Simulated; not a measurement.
The numbers below are computed, except where a source is named.
Lr65+, configuration [Kr] 4d2.

Code: a radial shooting solver on a logarithmic mesh with Libxc functionals. Model: scalar-relativistic Kohn-Sham, PBEsol, spin-polarised, spherical densities, finite nucleus; open shells are filled with parallel spins first (spin-orbit coupling, left out, can overturn this in heavy ions); Fermi nuclear charge, rms radius 5.95 fm (estimated from 0.836 A^(1/3) + 0.57 fm).

Energy parts (hartree):
total: -33870.9415
kinetic: 42932.7675
electron-nucleus: -82044.7517
Hartree: 5648.3634
exchange-correlation: -407.3207

Orbitals (lengths in bohr, moments of r in powers of bohr; r(max) is where P^2 peaks):
orbital  occ.  eigenvalue (hartree)      <r>       <r^4>  <1/r>    r(max)
1s up       1             -5795.707  0.01143   1.045e-07  152.9  0.006495
1s down     1             -5795.703  0.01143   1.045e-07  152.9  0.006495
2s up       1             -1252.093  0.04788  0.00001339  36.16   0.04015
2s down     1             -1251.961  0.04788  0.00001339  36.17   0.04015
2p up       3             -1022.507  0.04628  0.00001394  28.01   0.03565
2p down     3             -1022.387  0.04628  0.00001394  28.01   0.03565
3s up       1             -430.3130   0.1227   0.0004480  13.32    0.1141
3s down     1             -430.2337   0.1227   0.0004476  13.32    0.1141
3p up       3             -367.4246   0.1290   0.0005764  11.09    0.1195
3p down     3             -367.3363   0.1289   0.0005755  11.09    0.1195
3d up       5             -323.7823   0.1176   0.0004391  10.13   0.09798
3d down     5             -323.6595   0.1176   0.0004386  10.13   0.09800
4s up       1             -203.8527   0.2458    0.006441  6.374    0.2426
4s down     1             -203.4968   0.2458    0.006444  6.375    0.2425
4p up       3             -180.8347   0.2619    0.008496  5.548    0.2598
4p down     3             -180.4831   0.2620    0.008508  5.546    0.2598
4d up       2             -163.4662   0.2599    0.008673  5.124    0.2552
4d down     0             -163.1133   0.2599    0.008689  5.123    0.2551

The highest occupied level is 4d up at -4448.1 eV. The density falls to 0.001 e/bohr^3 at r = 0.72 bohr. The spin density at the nucleus is -208.0 e/bohr^3 (1s -21.0, 2s -162.4, 3s 2.8, 4s -27.4). The electron density at the nucleus is 1.779e+07 e/bohr^3 (large components only).

Run time: the calculation behind this took 0.19 s (wall time) on one thread (processor not recorded).
